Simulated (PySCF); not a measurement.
## Calculated NMR data

- shieldings: GIAO PBE0/pcSseg-1
- structure optimised with GFN2-xTB
- program: PySCF
- single conformer, rapidly exchanging positions averaged, non-relativistic, in vacuum

References, each an isolated molecule treated in the same way: TMS for 1H (31.72 ppm) and 13C (186.93 ppm). Splittings of carbon signals by F and P are missing where no couplings were computed. Where no couplings were computed, multiplicities follow the n + 1 count of equivalent neighbours, and m marks all less simple cases (inequivalent or close neighbours, rings, F or P nearby). Shifts are as computed. Against solution values, carbons near 30 ppm lie about +3 ppm off and those near 130 ppm about +5 ppm. Of 1309 compounds with measured shifts, 239 miss one by over three times the rms of a fit or turn the order of signals round; such compounds aren't used in these exercises.

Compound 1 (C4H7F2NSi2). 1H NMR (500 MHz, computed): δ 5.92 (m, 2H), 5.53 (m, 2H), 4.42 (s, 3H). 13C{1H} NMR (computed): δ 180.6, 123.6, 121.9, 92.1. Structure: SMILES C(#N)/C([SiH3])=C(/CF)[SiH2]F.

Compound 2 (C5H8ClFSi). 1H NMR (500 MHz, computed): δ 6.58 (m, 1H), 6.14 (m, 1H), 5.36 (m, 1H), 5.20 (m, 1H), 2.50 (m, 1H), 1.62 (m, 1H), 1.17 (m, 1H), 0.74 (m, 1H). 13C{1H} NMR (computed): δ 141.1, 134.3, 89.5, 24.5, 14.3. Structure: `F[C@@H]1C=CCC[Si@@H]1Cl`.

Timing: of two timed runs behind this (PBE0/pcSseg-1 NMR shielding; inputs of 16 atoms), the shorter took 77 s of wall time and the longer 83 s, on one thread of Arm Neoverse N1 or Intel Xeon at 2.5 GHz. The hosts were shared, so the times are rough.
